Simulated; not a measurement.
## Which method gave which barrier?

Saddle point of CH7AlO2, closed shell (CH₅AlO₂ ([CH3][Al]([OH])[OH]) + H₂ → AlH₃O₂ ([OH][AlH][OH]) + CH₄; bonds formed: Al1–H6, C2–H5; bonds broken: Al1–C2, H5–H6), PBE0-D4/def2-TZVP structure:

```
11
angstrom
Al -0.6246 -0.0475 -0.2792
C 1.2985 0.2358 0.4828
O -0.8254 -1.4153 -1.2596
O -1.2120 1.4721 -0.7421
H 0.0625 -0.1458 1.2171
H -0.9533 -0.4113 1.4089
H 1.5997 0.8648 1.3231
H 1.5064 0.8401 -0.4151
H 1.9203 -0.6595 0.4518
H -0.7459 -2.3175 -0.9600
H -2.0262 1.5842 -1.2277
```

Basis: def2-TZVPP, with def2-QZVPP for the basis limit; cores frozen in the correlated methods. Extrapolation: Hartree–Fock as exp(−7.88 √X), correlation as X^−2.97. Four methods, as single points on the PBE0-D4 structures, gave these electronic barriers from the start structure: 30.92, 34.34, 38.14, 45.94 kcal/mol.

Task: The methods were, in alphabetical order, BHLYP-D4, BLYP-D4, HF, r2SCAN-D4. Which gave which? (Judge from chemistry; the calculation decides.)

Result: By the calculation: r2SCAN-D4 30.92; BLYP-D4 34.34; BHLYP-D4 38.14; HF 45.94 kcal/mol. For comparison, CCSD(T) at an estimated basis limit (MP2 extrapolated from triple and quadruple zeta, plus CCSD(T) − MP2 in triple zeta) gives 37.08 kcal/mol.

No T1 diagnostic of these runs exceeds 0.012.

Labels in which every atom is bracketed show which atoms are joined, not bond orders.

For scale, one of the runs: CCSD(T)/def2-TZVPP, 233 basis functions (an equivalent command: `dft run in.yaml --threads 4`). The run took 79 s on 4 CPU threads (shared host), with 4.2 GiB of host memory at its peak.
